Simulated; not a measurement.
Input:

```yaml
crystal:
  periodic: [false, false, false]
  atoms:
    - { symbol: Hf, position_ang: [0.013459, -0.108966, 0.229931] }
    - { symbol: O, position_ang: [-1.10562, 0.241387, -1.748283] }
    - { symbol: S, position_ang: [1.928973, -1.050223, -0.980786] }
    - { symbol: H, position_ang: [0.993199, -0.642659, -1.898632] }
    - { symbol: O, position_ang: [0.467586, 1.535032, 1.141411] }
    - { symbol: O, position_ang: [-0.755872, -1.404872, 1.449057] }
    - { symbol: H, position_ang: [-1.29608, 1.166312, -1.998761] }
    - { symbol: H, position_ang: [0.835807, 2.25969, 1.664991] }
    - { symbol: H, position_ang: [-1.08135, -1.995701, 2.141173] }
basis:
  gaussian: { orbitals: def2-SVP }
hamiltonian:
  xc: blyp
relax:
  f_tol: 0.03
  max_steps: 50
```

Run as:

```bash
$ dft run input.yaml --threads 2 --pin off --max-ram 3072MiB --backend cpu --events-out ev --progress --plain --runs-dir out
```

Hardware: 2 threads of Arm Neoverse V1 (shared host).

Problem. Roughly how long does this run take, and how much memory?

Solution. 57 s, with a peak of 0.16 GiB, for 20 ionic steps.
